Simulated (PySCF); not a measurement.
CH₁₂O₂Si₅.
Atom-mapped SMILES: `[SiH3:1][O:2][SiH2:3][Si@@H:4]1[CH2:5][Si@H:6]([SiH3:7])[O:8]1`

Structure used (GFN2-xTB), in Å, numbered top down from 1:
```
atom  x, y, z in Å
Si1    4.2870   -0.3225    1.0628
O2     2.6915   -0.4434    0.8243
Si3    1.1167   -0.3348    1.2101
Si4    0.0721   -1.1215   -0.6506
C5    -0.7674    0.1150   -1.8658
Si6   -2.3962   -0.6165   -1.1557
Si7   -3.7114    0.7230    0.1531
O8    -1.4620   -1.5714   -0.1596
H9     4.7663   -1.6788    1.3135
H10    4.8019    0.2416   -0.1817
H11    4.5381    0.5523    2.2063
H12    0.9426   -1.0791    2.4663
H13    0.8733    1.0787    1.5588
H14    0.5964   -2.2630   -1.4162
H15   -0.5984    1.1714   -1.6699
H16   -0.5876   -0.0495   -2.9239
H17   -3.0079   -1.5321   -2.1250
H18   -4.8759    1.1656   -0.6232
H19   -4.2443    0.0858    1.3612
H20   -3.0400    1.9477    0.6121
```

Definitions: NICS(0) = −σiso at the ring centroid; NICS(1) = −σiso and NICS(1)zz = −σzz at ±1 Å along the ring normal z. Level: GIAO PBE0/pcSseg-1 (PySCF, non-relativistic, gas phase) on the GFN2-xTB geometry, one conformer.

Ring bond lengths (Å), with Mayer bond orders in brackets: Si4–C5 1.926 (0.89), C5–Si6 1.922 (0.91), Si6–O8 1.666 (0.92), O8–Si4 1.672 (0.88).

Give the NICS values of each ring in ppm.

```tsv
ring	type	NICS(0)	NICS(1), two faces	NICS(1)zz, two faces	rms pucker (Å)	centre to ring atoms, mean (Å)
Si4–C5–Si6–O8	4-membered ring with O and 2 Si; formal bonds all single	-1.6	-0.6 / 0.2	4.4 / 3.1	0.01	1.27
```

What can be read from them?

- Si4–C5–Si6–O8: mean NICS(1)zz 3.8 ppm, deshielded. Si4, C5, Si6 have four or more neighbours; no verdict on aromaticity is drawn.

The PBE0/pcSseg-1 NMR shielding run behind this (20 atoms in its input) took 80 s of wall time on one thread of Intel Xeon at 2.7 GHz, with a peak memory of 1.1 GiB. The host was shared with other jobs, which can slow a run.
